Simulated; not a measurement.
Gas-phase electronic energies from the program, PBE0-D4/def2-TZVP geometries. CCSD(T)/CBS adds triple-zeta CCSD(T) − MP2 to the extrapolated MP2 energy (def2 sets, frozen cores). This one scheme is used for every species. DFT in def2-TZVPP. Scalar relativity is left out up to krypton. Each species was taken in one conformer, which may not be the lowest.

`[CH3][Zn][CH2][AlH2]` + `CBF` → `FBC[CH2][AlH2]` + `[CH3][ZnH]`  (formal exchange of groups at a C–Zn bond)

```tsv
level	ΔE (eV)
PBE0-D4	0.79
ωB97M-V	0.79
```

(1) What does CCSD(T)/CBS give? (An estimate is asked.)

Largest T1 diagnostic among the species: 0.014.

## Answers

(1) The calculation gave: +0.86 eV. The listed levels differ from it by -0.07, -0.07 eV.

The D4 term adds −0.05 eV with B3LYP and −0.03 eV with PBE0; it sums over pairs of atoms, weighted by their polarisabilities, and B3LYP, whose exchange is more repulsive, gets the larger term.

B3LYP here is the variant with VWN-RPA as its local correlation; programs differ in this.

CCSD(T)/CBS has its own doubt, a few kJ/mol, so smaller differences from it don't rank the levels.

Wall-clock times of runs on species here (6 to 12 atoms): PBE0-D4/def2-TZVPP single point (4 runs), 1 to 6 s each; CCSD(T)/def2-TZVPP single point (2 runs), 12 s to 3 min each. They ran on 2 to 4 threads of various AMD EPYC and Arm Neoverse processors. The hosts were shared with other jobs. The program was a development build.
